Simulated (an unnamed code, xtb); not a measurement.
# C3H3BBrNO: which of two isomers lies lower

Structure I: `Bc1cnc(Br)o1`, a singlet. Structure II: `Bc1ocnc1Br`, a singlet. Both are isolated molecules in the gas phase, relaxed with r2SCAN-D4/def2-SVP; the shapes shown needn't be the lowest conformers.

I (Å):

```xyz
10

C    -1.5150    0.0785   -1.6491
C    -1.3876    0.6536   -0.3939
C    -3.2873   -0.2193   -0.4381
B    -0.6117   -0.0149   -2.8607
Br   -4.9909   -0.8260   -0.0511
N    -2.5088    0.4605    0.3605
O    -2.7952   -0.4942   -1.6409
H     0.4738    0.5044   -2.7863
H    -0.9683   -0.5866   -3.8580
H    -0.5259    1.2004   -0.0081
```

II (Å):

```xyz
10

C    -1.5393    0.1475   -1.5858
C    -2.2045   -0.9985    0.1433
C    -2.8421    0.4664   -1.2035
B    -0.5896    0.6050   -2.6729
Br   -3.9652    1.7098   -2.0090
N    -3.2450   -0.2544   -0.1249
O    -1.1609   -0.8295   -0.6604
H    -0.9623    1.4489   -3.4456
H     0.5113    0.1233   -2.7470
H    -2.1084   -1.7309    0.9459
```

Q: Which of the two would you expect CCSD(T)/def2-SVP + ΔMP2/def2-TZVPP electronic energies to favour?

A: Too close to call at this level: CCSD(T)/def2-SVP + ΔMP2/def2-TZVPP gives E(II) − E(I) = −1.25 kcal/mol.

Level by level:

```tsv
level	geometry	E(II) − E(I) (kcal/mol)	departure from the last row (kcal/mol)	job, with rough time for the two
GFN2-xTB	GFN2-xTB	−0.81	+0.44	optimisation
HF/STO-3G	GFN2-xTB	+0.36	+1.61	single point, 0.52 s
r2SCAN-D4/def2-SVP//GFN2-xTB	GFN2-xTB	−1.29	−0.03	single point, 3.4 s
r2SCAN-D4/def2-SVP	r2SCAN-D4/def2-SVP	−1.38	−0.13	optimisation, 33 s
HF/def2-SVP	r2SCAN-D4/def2-SVP	−0.94	+0.31	part of the CCSD(T) run
MP2/def2-SVP	r2SCAN-D4/def2-SVP	−1.91	−0.65	part of the CCSD(T) run
CCSD(T)/def2-SVP	r2SCAN-D4/def2-SVP	−1.73	−0.48	single point
CCSD(T)/def2-SVP + ΔMP2/def2-TZVPP	r2SCAN-D4/def2-SVP	−1.25		single point, 50 s
```

As drawn, both hold the same kinds of bond in the same numbers.

HF/STO-3G finds them nearly level. The largest departure from CCSD(T)/def2-SVP + ΔMP2/def2-TZVPP is that of HF/STO-3G, 1.61 kcal/mol. The last row adds to CCSD(T) the change of the MP2 difference between the two basis sets, here +0.48 kcal/mol.

With thermal terms from frequencies at re-optimised GFN2-xTB minima (ideal gas, soft modes damped towards free rotors, one conformer each, 298.15 K, 1 atm): the zero-point term adds +0.11 kcal/mol; ΔH is −1.17 and ΔG −1.10 kcal/mol.

The correlated steps freeze 15 core orbitals; the filled d shell of Br is correlated, in a basis made for valence electrons. Run with the unnamed code, xtb 6.7.1; the last row on 2 threads of Intel(R) Xeon(R) 6975P-C (Granite Rapids) on a shared host.
